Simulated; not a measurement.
Reactions of C₃H₁₀OSi (`CCCO[SiH3]`).

Program: an electronic-structure code. Geometries: PBE0-D4/def2-TZVP. ΔE: electronic, gas phase. CCSD(T)/CBS adds triple-zeta CCSD(T) − MP2 to the extrapolated MP2 energy (def2 sets, frozen cores). This one scheme is used for every species. Functionals use def2-TZVPP. For Ge outer-core shells are correlated without core-valence functions, which leaves a few kJ/mol of doubt a bond. Scalar relativity is left out up to krypton. Each species was taken in one conformer, which may not be the lowest.

```csv
reaction,CCSD/CBS(def2) (kcal/mol),B2PLYP (kcal/mol),PBE-D4 (kcal/mol)
`CCCO[SiH3]` → `CO[SiH](C)C`,-19.7,-19.8,-20.8
`CCCO[SiH3]` + `[NH2][GeH2][Cl]` → `C[NH][GeH2][Cl]` + `CCO[SiH3]`,9.2,8.7,8.3
`CCCO[SiH3]` + HCl → `[SiH3]OCCCl` + CH₄,3.4,2.3,2.3
`CCCO[SiH3]` → `CC([SiH3])CO`,24.5,25.6,21.0
`CCCO[SiH3]` + H₂S → `[SiH3]OCS` + ethane,5.2,3.8,2.8
`CCCO[SiH3]` + H₂O → ethanol + `CO[SiH3]`,14.6,12.3,12.6
`CCCO[SiH3]` + `S[SiH2]S` → `[SiH3]S[SiH2]S` + `CCCO`,6.7,7.7,2.7
`CCCO[SiH3]` + `COC(C)=O` → `CC(=O)O[SiH3]` + `CCCOC`,1.0,1.2,0.7
`CCCO[SiH3]` + `CO[SiH](Cl)O[SiH3]` → `[SiH3]O[SiH](Cl)O[SiH3]` + `CCCOC`,-8.0,-7.4,-7.2
`CCCO[SiH3]` + `[AlH2][SH]` → `CCC[S][AlH2]` + silanol,-6.2,-5.4,-6.8
```

Task: Give the CCSD(T)/CBS values in the same order. (Estimate.)

Result: the program gave: -20.0, 9.1, 3.1, 23.7, 4.9, 15.0, 5.8, 1.0, -7.9, -6.9 kcal/mol.

Largest T1 diagnostic: 0.014, for `CC(=O)O[SiH3]`.

Wall-clock times of runs on species here (2 to 15 atoms): PBE-D4/def2-TZVPP single point (26 runs), 0.2 to 11 s each on 2 to 4 threads, plus one NVIDIA H100 GPU for 2 of the runs; PBE0-D4/def2-TZVP vibrational analysis (19 runs), 0.8 s to 3.8 min each on 2 to 4 threads. They ran on various AMD EPYC, Arm Neoverse and Intel Xeon processors (where recorded). Some hosts and some GPUs were shared, and the program was a development build.
